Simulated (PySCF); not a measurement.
H3BN, charge -1, singlet, at the geometry optimised at the base level (a state made from the parent by changing its charge) (in this run its highest filled SCF level lies above zero, so its values depend strongly on the basis, on diffuse functions most of all). Base run: PBE0/6-31G, frequencies (PySCF).

PySCF was given this input:
```python
from pyscf import gto, scf, dft
from pyscf.hessian import thermo

mol = gto.M(
    atom='''
B    -0.64249978    0.20419298    0.00046935
N     0.63105228   -0.32619083   -0.00230190
H    -1.61773457   -0.55472303   -0.01447989
H    -0.95265024    1.41316830    0.01696642
H     1.36551777    0.40392567    0.01128002
''',
    basis='6-31g',
    charge=-1,
    verbose=3,
)

mf = dft.RKS(mol)
mf.xc = 'pbe0'
mf.kernel()
hess = mf.Hessian().kernel()
freq = thermo.harmonic_analysis(mf.mol, hess)
thermo.dump_normal_mode(mf.mol, freq)
th = thermo.thermo(mf, freq['freq_au'], 298.15, 101325)
thermo.dump_thermo(mf.mol, th)
```

Each row names what was changed in the base input (with any setting that the change needs).

```csv
change,"lowest frequency (cm⁻¹, imaginary negative)",highest frequency (cm⁻¹),ZPE (kcal/mol),G - E (kcal/mol),S (cal/mol/K),symmetry number
base,850,3295,20.61,6.74,54.9,1
grids.level = 5,850,3294,20.61,6.74,54.9,1
"basis, same geometry = STO-3G",856,3749,22.88,9.02,54.7,1
rotations projected out = off,-26,3295,20.63,2.43,73.3,1
"geometry = the start, not optimised at this level",835,3378,20.81,6.97,54.8,1
"basis, same geometry = cc-pVDZ",826,3322,20.50,6.63,54.9,1
grids.level = 1,851,3295,20.63,6.76,54.9,1
"basis, same geometry = def2-TZVP",[?],[?],[?],[?],54.9,1
temperature (K) = 200,850,3295,20.61,11.96,51.3,1
```

Task: Fill in the missing entries.

Result: 
- basis, same geometry = def2-TZVP, lowest frequency (cm⁻¹, imaginary negative): 844
- basis, same geometry = def2-TZVP, highest frequency (cm⁻¹): 3264
- basis, same geometry = def2-TZVP, ZPE (kcal/mol): 20.31
- basis, same geometry = def2-TZVP, G - E (kcal/mol): 6.45

Harmonic values, unscaled, for an ideal gas; the base geometry was optimised at the base level, and rows that don't name a geometry use it.
